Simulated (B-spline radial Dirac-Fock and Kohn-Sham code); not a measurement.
## What relativity does to the binding energies of Rn²⁺

System: Rn²⁺, [Xe] 4f14 5d10 6s2 6p4.

Both columns are ΔSCF binding energies of the configuration average from a radial atomic solver: non-relativistic Hartree-Fock with a point nucleus, and Dirac-Fock with a finite nucleus and the Coulomb interaction alone, averaged over the two j levels with weights 2j+1.

```
shell  Hartree-Fock (eV)  Dirac-Fock (eV)  shift (eV)  shift (%)
   1s            87837.3          99001.5   +11164.20     +12.71
   2s            15121.8          18160.4    +3038.53     +20.09
   2p            14567.3          15601.7    +1034.46      +7.10
   3s             3757.4           4527.1     +769.76     +20.49
   3p             3490.9           3782.5     +291.60      +8.35
   3d             2998.7           2970.4      -28.20      -0.94
   4s              930.4           1130.1     +199.77     +21.47
   4p              809.8            880.0      +70.15      +8.66
   4d              587.7            575.8      -11.93      -2.03
   4f              281.8            253.5      -28.29     -10.04
   5s              203.4            244.2      +40.84     +20.08
   5d              79.60            73.74       -5.86      -7.36
   6s              39.90            46.12       +6.22     +15.59
   6p              28.43            29.14       +0.71      +2.51
```

Relativity binds 1s, 2s, 2p, 3s, 3p, 4s, 4p, 5s, 6s, 6p more strongly, among those listed most of all 4s in relative terms, and 3d, 4d, 4f, 5d more weakly, because the contracted s and p shells screen the nucleus better.

Values without a named source are computed, but for edge energies of neutral atoms, which are taken from tables.
